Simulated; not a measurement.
Values are calculated unless marked as measured or tabulated.
The protactinium ion Pa+, configuration [Hg] 5f(up 1, down 1) 7s2 6p(up 3, down 3) (spins set by hand, not the high-spin state).

Level of theory: scalar-relativistic Kohn-Sham, r2SCAN, spin-polarised, spherical densities, finite nucleus; meta-GGA in the generalised Kohn-Sham scheme; Fermi nuclear charge, rms radius 5.6995 fm (a radial shooting solver on a logarithmic mesh with Libxc functionals).

Energy parts (eV):
| part | energy |
|---|---|
| total | -739975.52 |
| kinetic | 865374.30 |
| electron-nucleus | -1868139.55 |
| Hartree | 275380.95 |
| exchange-correlation | -12591.21 |

Orbitals (lengths in bohr, moments of r in powers of bohr; r(90%) holds 90 % of the orbital's charge):
| orbital | occ. | eigenvalue (eV) | r(90%) |
|---|---|---|---|
| 1s | 2 | -113024.8 | 0.0257 |
| 2s | 2 | -21087.31 | 0.0910 |
| 2p | 6 | -17592.75 | 0.0885 |
| 3s | 2 | -5323.781 | 0.221 |
| 3p | 6 | -4347.225 | 0.231 |
| 3d | 10 | -3481.267 | 0.217 |
| 4s | 2 | -1360.415 | 0.466 |
| 4p | 6 | -1040.065 | 0.506 |
| 4d | 10 | -710.2752 | 0.538 |
| 4f | 14 | -359.4901 | 0.562 |
| 5s | 2 | -306.1855 | 0.965 |
| 5p | 6 | -208.1268 | 1.09 |
| 5d | 10 | -102.2916 | 1.32 |
| 5f | 2 | -9.2143 | 2.54 |
| 6s | 2 | -54.0996 | 2.15 |
| 6p | 6 | -30.3428 | 2.66 |
| 7s | 2 | -9.7654 | 5.43 |

The highest occupied level is 5f at -9.214 eV. Summed over all electrons, <r^2> = 86.09 bohr^2, which gives a Langevin (diamagnetic) susceptibility term of -68.2 x 10^-6 cm^3/mol. The electron density at the nucleus is 6.296e+06 e/bohr^3 (large components only). The density falls to 0.001 e/bohr^3 at r = 5.07 bohr.

Cost: the run behind this needed 0.45 s (wall time) on one thread (processor not recorded).
